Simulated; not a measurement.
The numbers below are computed, except where a source is named.
Exchange energies: the exact (Fock) value of the Kohn-Sham orbitals and density-functional approximations, in hartree. Species: Rf4+ [Rn] 5f14; Mg+ [Ne] 3s1; F2+ [He] 2s2 2p3; Ga+ [Ar] 3d10 4s2. Level of theory: non-relativistic Kohn-Sham, exchange-only B88, spin-polarised, spherical densities, point nucleus (a radial shooting solver on a logarithmic mesh with Libxc functionals). Every spin shell is full or empty, so the densities are truly spherical. Functionals are evaluated on that one density, not self-consistently.

functional	Rf4+	Mg+	F2+	Ga+
exact	-527.083	-15.8112	-9.18448	-73.1432
LDA	-509.39	-14.458	-8.2431	-69.026
PBE	-525.42	-15.744	-9.1070	-73.049
SOGGA	-518.63	-15.231	-8.7726	-71.384
G96	-529.69	-15.844	-9.1761	-73.571
EV93	-524.17	-16.103	-9.4256	-73.468
APBE	-528.17	-15.937	-9.2289	-73.703
MS2	-523.56	-15.864	-9.2095	-73.045
TASK	-518.58	-15.380	-8.9472	-71.361

Run times: 4 timed runs behind this took 0.1 to 0.35 s of wall time each, on one thread (processor not recorded).
